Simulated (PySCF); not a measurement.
Computed magnetic data of one metal complex (SC-NEVPT2 in the d shell, PySCF, with spin-orbit coupling):

```
T / K  χT / cm³ K mol⁻¹  μeff / μB
    2             0.005       0.20
    5             0.012       0.31
   10             0.024       0.44
   20             0.048       0.62
   30             0.072       0.76
   50             0.121       0.98
   75             0.183       1.21
  100             0.248       1.41
  150             0.374       1.73
  200             0.479       1.96
  250             0.563       2.12
  300             0.629       2.24
```

Powder magnetisation at 2 K: 0.00 μB at 0.5 T, 0.00 μB at 1 T, 0.01 μB at 2 T, 0.01 μB at 3 T, 0.02 μB at 5 T, 0.03 μB at 7 T.

Question: Which of these complexes, all computed at model or optimised geometries, gave the data?
A. [NiCl4]2- (d8, tetrahedral)
B. NbI3 (d2, trigonal planar)
C. [V(NH3)5]3+ (d2, trigonal bipyramidal)
D. [V(CN)6]3- (d2, octahedral)

Answer: B. NbI3 (d2, trigonal planar) has NEVPT2: 2S+1 = 3, 2.24 μB at 300 K, 0.44 μB at 10 K, 0.03 μB at 7 T. The others: [NiCl4]2- (d8, tetrahedral) has NEVPT2: 2S+1 = 3, 4.10 μB at 300 K, 1.69 μB at 10 K, 0.44 μB at 7 T; [V(CN)6]3- (d2, octahedral) has NEVPT2: 2S+1 = 3, 2.77 μB at 300 K, 1.19 μB at 10 K, 0.61 μB at 7 T; [V(NH3)5]3+ (d2, trigonal bipyramidal) has NEVPT2: 2S+1 = 3, 2.81 μB at 300 K, 2.72 μB at 10 K, 1.82 μB at 7 T.

The d shell alone is too small an active space for NbI3 (an active orbital has only 0.68 squared overlap with the free ion's shell): its levels, fitted parameters, g values and moments show what this model gives and aren't sound predictions.

The d shell alone is too small an active space for [V(CN)6]3- (an active orbital has only 0.69 squared overlap with the free ion's shell): its levels, fitted parameters, g values and moments show what this model gives and aren't sound predictions.

On NbI3: The geometry is a model, and the complex may not exist in this form. The ground state is orbitally degenerate in this regular structure, which would distort (Jahn–Teller), so its moment is that of the undistorted model.

Run times: 4 timed runs behind this (inputs of 4 to 21 atoms) needed 5.8 to 50 s of wall time each, on one thread of various AMD EPYC, Arm Neoverse and Intel Xeon processors. The hosts were shared with other jobs.
